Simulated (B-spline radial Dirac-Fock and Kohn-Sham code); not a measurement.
## Form factor and incoherent scattering function of U³²⁺

System: uranium as U³²⁺, [Kr] 4d10 4f14.

Calculated with an atomic code on a B-spline grid, using relativistic Hartree-Fock (Dirac-Fock) wave functions, averaged over the configuration. f₀ is the Fourier transform of the spherical electron density, S the Waller-Hartree incoherent function, and s = sin θ/λ. The electron scattering factor follows from the Mott-Bethe formula f_e = 0.023934 Å⁻¹·(Z − f₀)/s².

```csv
s (Å⁻¹),f₀,S,f_e (Å)
0,60.000,0.000,–
0.05,59.913,0.061,307.185
0.1,59.654,0.243,77.416
0.15,59.226,0.542,34.862
0.2,58.635,0.953,19.964
0.25,57.887,1.469,13.063
0.3,56.992,2.080,9.310
0.35,55.961,2.778,7.041
0.4,54.805,3.551,5.564
0.45,53.538,4.388,4.546
0.5,52.175,5.278,3.813
0.6,49.216,7.171,2.844
0.7,46.046,9.151,2.245
0.8,42.782,11.150,1.841
0.9,39.528,13.120,1.550
1,36.373,15.028,1.331
1.1,33.388,16.855,1.159
1.2,30.625,18.597,1.020
1.4,25.875,21.829,0.807
1.6,22.189,24.773,0.653
1.8,19.452,27.488,0.536
2,17.459,30.010,0.446
2.5,14.367,35.520,0.297
3,12.267,39.844,0.212
3.5,10.370,43.102,0.159
4,8.678,45.585,0.125
5,6.320,49.158,0.082
6,5.136,51.637,0.058
```

f₀ starts at the number of electrons, 60, and has fallen to half at s ≈ 1.23 Å⁻¹. The sum of ⟨r²⟩ over the electrons is 4.709 bohr². For an ion f_e diverges as s goes to zero, because of the net charge.
